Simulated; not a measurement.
Ionisation ladder of einsteinium, from Es LXXXIX to Es XCIX. Each ion is in the ground configuration listed by NIST, and IE = E(next ion) - E(this ion), with E = 0 for the bare nucleus. Method: Dirac Kohn-Sham, BLYP, spin-unpolarised, spherical densities, finite nucleus; open shells fill j = l - 1/2 first; Fermi nuclear charge, rms radius 5.85 fm (estimated from 0.836 A^(1/3) + 0.57 fm); computed with a radial shooting solver on a logarithmic mesh with Libxc functionals.

[
 {"species": "Es LXXXIX", "configuration": "[Ne] 3s1", "E (hartree)": "-22178.9442", "IE, Delta-SCF (eV)": "14699.6", "-e(HOMO) (eV)": "14610.3", "HOMO": "3s1/2", "<r> HOMO (bohr)": "0.122", "IE, NIST (eV)": "14700", "kind": "theory", "error (eV)": "-0.4"},
 {"species": "Es XC", "configuration": "[Ne]", "E (hartree)": "-21638.7423", "IE, Delta-SCF (eV)": "29759", "-e(HOMO) (eV)": "29525", "HOMO": "2p3/2", "<r> HOMO (bohr)": "0.0505", "IE, NIST (eV)": "29700", "kind": "theory", "error (eV)": "+59.0"},
 {"species": "Es XCI", "configuration": "[He] 2s2 2p5", "E (hartree)": "-20545.1200", "IE, Delta-SCF (eV)": "30227", "-e(HOMO) (eV)": "29993", "HOMO": "2p3/2", "<r> HOMO (bohr)": "0.0502", "IE, NIST (eV)": "30100", "kind": "theory", "error (eV)": "+127.0"},
 {"species": "Es XCII", "configuration": "[He] 2s2 2p4", "E (hartree)": "-19434.2972", "IE, Delta-SCF (eV)": "30696", "-e(HOMO) (eV)": "30462", "HOMO": "2p3/2", "<r> HOMO (bohr)": "0.0500", "IE, NIST (eV)": "30700", "kind": "theory", "error (eV)": "-3.7"},
 {"species": "Es XCIII", "configuration": "[He] 2s2 2p3", "E (hartree)": "-18306.2278", "IE, Delta-SCF (eV)": "31166", "-e(HOMO) (eV)": "30931", "HOMO": "2p3/2", "<r> HOMO (bohr)": "0.0498", "IE, NIST (eV)": "31100", "kind": "theory", "error (eV)": "+66.2"},
 {"species": "Es XCIV", "configuration": "[He] 2s2 2p2", "E (hartree)": "-17160.8897", "IE, Delta-SCF (eV)": "37645", "-e(HOMO) (eV)": "37343", "HOMO": "2p1/2", "<r> HOMO (bohr)": "0.0390", "IE, NIST (eV)": "37400", "kind": "theory", "error (eV)": "+245.4"},
 {"species": "Es XCV", "configuration": "[He] 2s2 2p1", "E (hartree)": "-15777.4462", "IE, Delta-SCF (eV)": "38249", "-e(HOMO) (eV)": "37948", "HOMO": "2p1/2", "<r> HOMO (bohr)": "0.0388", "IE, NIST (eV)": "38100", "kind": "theory", "error (eV)": "+149.2"},
 {"species": "Es XCVI", "configuration": "[He] 2s2", "E (hartree)": "-14371.8156", "IE, Delta-SCF (eV)": "39102", "-e(HOMO) (eV)": "38870", "HOMO": "2s1/2", "<r> HOMO (bohr)": "0.0486", "IE, NIST (eV)": "38900", "kind": "theory", "error (eV)": "+202.2"},
 {"species": "Es XCVII", "configuration": "[He] 2s1", "E (hartree)": "-12934.8378", "IE, Delta-SCF (eV)": "39549", "-e(HOMO) (eV)": "39332", "HOMO": "2s1/2", "<r> HOMO (bohr)": "0.0484", "IE, NIST (eV)": "39451", "kind": "theory", "error (eV)": "+97.7"},
 {"species": "Es XCVIII", "configuration": "[He]", "E (hartree)": "-11481.4339", "IE, Delta-SCF (eV)": "155306", "-e(HOMO) (eV)": "154337", "HOMO": "1s1/2", "<r> HOMO (bohr)": "0.0121", "IE, NIST (eV)": "154344", "kind": "theory", "error (eV)": "+962.1"},
 {"species": "Es XCIX", "configuration": "1s1", "E (hartree)": "-5774.0415", "IE, Delta-SCF (eV)": "157120", "-e(HOMO) (eV)": "156260", "HOMO": "1s1/2", "<r> HOMO (bohr)": "0.0121", "IE, NIST (eV)": "156927", "kind": "theory", "error (eV)": "+192.7"}
]

Reference values: NIST Atomic Spectra Database (exp. = measured, semi-emp. = semi-empirical, theory = theoretical value adopted there). Errors are taken from the NIST values before rounding. The ionisation energy per charge of the ion left behind rises most, in proportion, at Es XCVIII ([He]), from 407.72 to 1584.8 eV. Spin polarisation and multiplet splitting are left out, so open shells lie too high by an amount that depends on their filling.

Beside tabulated values, note that spin-unpolarised runs miss the spin-polarisation part of the exchange energy of open shells.

Run times: 11 timed runs behind this took 0.01 to 0.04 s of wall time each (median 0.03 s), on one thread (processor not recorded).
